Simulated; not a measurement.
Reactions of AlFH3NS (`[NH2][Al]([F])[SH]`).

Program: an electronic-structure code. Geometries: PBE0-D4/def2-TZVP. ΔE: electronic, gas phase. CCSD(T)/CBS adds triple-zeta CCSD(T) − MP2 to the extrapolated MP2 energy (def2 sets, frozen cores). This one scheme is used for every species. For Ga, Se, Ti outer-core shells are correlated without core-valence functions, which leaves a few kJ/mol of doubt a bond. Scalar relativity is left out up to krypton. One conformer a species, not always the lowest. Close contacts that the SMILES don't draw, and that count in the energies: H···Al 2.02 Å in `B[NH][Al]([F])[SH]`.

(1) Order these by ΔE at CCSD(T)/CBS, lowest first. (Best estimate.)
A. `[NH2][Al]([F])[SH]` + `CO[SiH2][SiH2]N` → `N[SiH2][Al]([NH2])[F]` + `CO[SiH2]S`
B. `[NH2][Al]([F])[SH]` + `[OH][Ti]([F])([F])[SH]` → `[NH2][Al]([SH])[SH]` + `[OH][Ti]([F])([F])[F]`
C. `[NH2][Al]([F])[SH]` + `OB(O)F` → `[OH][Al]([F])[SH]` + `NB(O)F`
D. `[NH2][Al]([F])[SH]` + CH₄ → `[CH3][Al]([F])[SH]` + NH₃
E. `[NH2][Al]([F])[SH]` + `[F][Ga]([F])[SeH]` → `[NH2][Al]([F])[F]` + `[F][Ga]([SH])[SeH]`
F. `[NH2][Al]([F])[SH]` + `BN[SiH2][SiH3]` → `B[NH][Al]([F])[SH]` + `N[SiH2][SiH3]`
G. `[NH2][Al]([F])[SH]` + `NCSP` → `[NH2][Al]([F])[PH2]` + `NCSS`
H. `[NH2][Al]([F])[SH]` + H–F → `[NH2][Al]([F])[F]` + H₂S

Largest T1 diagnostic: 0.024, for `[OH][Ti]([F])([F])[SH]`.

## Answers

(1) E (-20.8 kcal/mol), H (-16.6 kcal/mol), C (-2.7 kcal/mol), B (+1.0 kcal/mol), F (+4.1 kcal/mol), A (+8.7 kcal/mol), D (+21.3 kcal/mol), G (+23.4 kcal/mol).

Wall-clock times of runs on species here (2 to 14 atoms): PBE0-D4/def2-TZVP relaxation (24 runs), 0.6 s to 3.1 min each on 2 to 4 threads, plus one NVIDIA H100 GPU for 3 of the runs; PBE0-D4/def2-TZVP vibrational analysis (20 runs), 1.2 s to 3.3 min each on 2 to 4 threads, plus one NVIDIA H100 GPU for 2 of the runs. They ran on various AMD EPYC, Arm Neoverse and Intel Xeon processors (where recorded). Some hosts and some GPUs were shared, and the program was a development build.
